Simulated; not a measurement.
Two isomers of C2H4F2Si: A = `F[C@H]1[SiH2][C@@H]1F`, B = `FC1(F)C[SiH2]1`.

Gas-phase electronic energies from the program, PBE0-D4/def2-TZVP geometries. CCSD(T)/CBS adds triple-zeta CCSD(T) − MP2 to the extrapolated MP2 energy (def2 sets, frozen cores). DFT in def2-TZVPP. B3LYP here is the variant with VWN-RPA as its local correlation; programs differ in this.

A:

Z-matrix (Å, degrees):
```
C
Si 1 1.877
C 1 1.494 2 66.6
F 1 1.367 2 130.3 3 109.4
H 1 1.092 2 109.9 3 -106.4
H 2 1.477 1 115.2 3 112.7
H 2 1.477 1 123.1 3 -94.9
F 3 1.367 1 119.3 2 -124.4
H 3 1.092 1 112.3 2 102.9
```

B:

Z-matrix (Å, degrees):
```
C
F 1 1.351
C 1 1.512 2 115.4
F 1 1.351 2 108.7 3 -131.5
Si 1 1.870 2 122.2 3 77.1
H 3 1.086 1 115.0 2 -131.9
H 3 1.086 1 115.1 2 3.6
H 5 1.477 1 119.2 2 -3.0
H 5 1.477 1 119.3 2 150.6
```

Which is lower in electronic energy at CCSD(T)/CBS, and by how much? (An estimate is asked.)

The program gave: B, by 10.8 kcal/mol.

Give E(B) − E(A) in kcal/mol with r2SCAN-D4, B3LYP-D4, PBE0-D4, MP2/def2-TZVPP, CCSD(T)/def2-TZVPP, LDA (SPW92), BLYP-D4. (Estimate.)

The calculation gave: r2SCAN-D4 -11.4, B3LYP-D4 -10.1, PBE0-D4 -10.6, MP2/def2-TZVPP -11.2, CCSD(T)/def2-TZVPP -10.9, LDA (SPW92) -11.1, BLYP-D4 -9.5. None reverses the order clearly.

Does the order hold for the free energy at 298.15 K (harmonic terms from PBE0-D4)? (An estimate is asked.)

Computed: Yes: G(B) − G(A) = -11.5 kcal/mol.

Largest T1 diagnostic: 0.013.

Leaving LDA and LC-ωPBE aside and taking each functional with its dispersion term where it has one, the values, not all of them listed here, spread over 2.1 kcal/mol, from r2SCAN0-D4 to BLYP-D4. LDA lies −1.3 kcal/mol from PBE without D4. From BLYP to BHLYP (50 % exact exchange), in def2-TZVPP and without D4, E(B) − E(A) moves by −1.4 kcal/mol.

Wall-clock times of runs on species here (9 atoms): BLYP-D4/def2-TZVPP single point (2 runs), 3 to 3.1 s each; PBE0-D4/def2-TZVPP single point (2 runs), 4.2 to 4.3 s each; B3LYP-D4/def2-TZVPP single point (2 runs), 6.5 s each; r2SCAN0-D4/def2-TZVPP single point (2 runs), 7.5 to 8 s each; PBE0-D4/def2-TZVP relaxation (2 runs), 29 to 39 s each; CCSD(T)/def2-TZVPP single point (2 runs), 3.2 to 3.4 min each. They ran on 2 threads of Arm Neoverse V1 or Arm Neoverse V2. The hosts were shared, so the times are rough. The program was a development build.
